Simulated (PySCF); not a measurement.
A PySCF script (with the pyscf-properties extension) for the NMR shieldings of SMILES C1(F)=CBC(C#C)=CB1, C6H5B2F, on a GFN2-xTB geometry:

```python
import basis_set_exchange as bse
import numpy as np
from pyscf import gto, dft
from pyscf.prop import nmr

atoms = """
C     2.999495   -0.769082   -1.486648
C     1.962386   -0.467324   -0.954476
C     0.741462   -0.128172   -0.337695
C     0.565762    1.115432    0.186686
B    -0.768477    1.528312    0.827802
C    -1.878412    0.427521    0.887935
F    -3.067917    0.750108    1.463248
C    -1.737212   -0.807114    0.375015
B    -0.384199   -1.224592   -0.235308
H     3.903906   -1.034858   -1.948050
H     1.392659    1.815532    0.113881
H    -0.975841    2.610412    1.217497
H    -2.576295   -1.490846    0.441103
H    -0.177996   -2.325801   -0.573155
"""
names = dict.fromkeys(["C", "B", "F", "H"], "pcSseg-1")
basis = {el: gto.basis.parse(bse.get_basis(n, elements=[el], fmt="nwchem")) for el, n in names.items()}
mol = gto.M(atom=atoms, basis=basis, charge=0, verbose=0)
mf = dft.RKS(mol, xc="PBE0")
mf.grids.level = 2
mf.grids.alignment = dft.numint.BLKSIZE   # the property module wants whole blocks of grid points
mf.conv_tol = 1e-9
mf.kernel()

calc = nmr.RKS(mf)   # GIAO
C = mf.mo_coeff
Co = C[:, mf.mo_occ > 0]
resp = mf.gen_response(singlet=True, hermi=2)
def vind(x):   # induced exchange potential for any number of trial vectors
    d = np.einsum("pi,xij,qj->xpq", C, 2 * x.reshape(-1, C.shape[1], Co.shape[1]), Co, optimize=True)
    return np.einsum("xpq,pi,qj->xij", resp(d - d.transpose(0, 2, 1)), C, Co, optimize=True).ravel()
mo1, _ = nmr.rhf.solve_mo1(calc, with_cphf=vind)
sigma = calc.kernel(mo1)
for i, s in enumerate(sigma):   # ppm
    print("%2d %-2s %9.2f" % (i, mol.atom_pure_symbol(i), np.trace(s) / 3))
```

Question: What does it print?

Answer: 
```
 0 C      75.09
 1 C      90.07
 2 C      25.79
 3 C      21.14
 4 B      43.07
 5 C     -15.83
 6 F     215.75
 7 C      53.69
 8 B      38.40
 9 H      27.36
10 H      23.99
11 H      25.54
12 H      25.04
13 H      25.41
```

These numbers come from an equivalent density-fitted implementation of the same equations, which agrees with the script to about 0.01 ppm for H and up to a few tenths of a ppm for heavy atoms, so last digits may differ.

Size and cost of the density-fitted run: 178 basis functions, 27 s wall time on 1 thread of an Arm Neoverse V1, shared host; peak memory 0.79 GiB.
